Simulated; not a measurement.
Consider the cleavage of the Si–Sb bond: `Cl[SiH2][SbH2]` + `CC[NH][GeH3]` → `CC[N]([GeH3])[SiH2]Cl` + `[SbH3]`.

Computed with an electronic-structure code on PBE0-D4/def2-TZVP structures; ΔE is electronic, products minus reactants. CCSD(T)/CBS is the MP2 limit (def2-TZVPP, def2-QZVPP) plus CCSD(T) − MP2 in def2-TZVPP, frozen cores. DFT in def2-TZVPP. Elements past krypton have def2 core potentials. For Ge, Sb outer-core shells are correlated without core-valence functions, which leaves a few kJ/mol of doubt a bond. Scalar relativity is left out up to krypton. Each species was taken in one conformer, which may not be the lowest.

| level | ΔE (kcal/mol) |
| --- | --- |
| revPBE-D4 | -9.1 |
| PBE-QIDH | -10.1 |
| MP2/def2-TZVPP | -12.6 |
| MP2/def2-QZVPP | -11.5 |

(1) What does CCSD(T)/CBS give? (Estimate.)

Largest T1 diagnostic among the species: 0.014.

Answers

(1) The program gave: -10.8 kcal/mol. The listed levels differ from it by 1.7, 0.7, -1.8, -0.7 kcal/mol.

From BLYP to BHLYP (50 % exact exchange), in def2-TZVPP and without D4, ΔE moves by −3.0 kcal/mol. In def2-TZVPP, CCSD(T) changes the Hartree–Fock value by −1.7 kcal/mol (the triples alone add −0.2 kcal/mol) and MP2 changes it by −1.6 kcal/mol. Leaving LDA and LC-ωPBE aside and taking each functional with its dispersion term where it has one, the values, not all of them listed here, spread over 4.6 kcal/mol, from CAM-B3LYP-D4 to PBE-D4. LDA lies −3.9 kcal/mol from PBE without D4.

CCSD(T)/CBS has its own doubt, a few kJ/mol and more with outer-core shells, so smaller differences from it don't rank the levels.

Wall times of runs on species here (4 to 16 atoms): revPBE-D4/def2-TZVPP single point (4 runs), 0.35 to 4.8 s each on 2 to 3 threads, plus one NVIDIA H100 GPU for one of the runs; PBE0-D4/def2-TZVP vibrational analysis (4 runs), 3.5 s to 2.1 min each on 2 to 3 threads, plus one NVIDIA H100 GPU for 2 of the runs. They ran on AMD EPYC 7R13 or Arm Neoverse V1 (where recorded). Some hosts and some GPUs were shared, and the program was a development build.
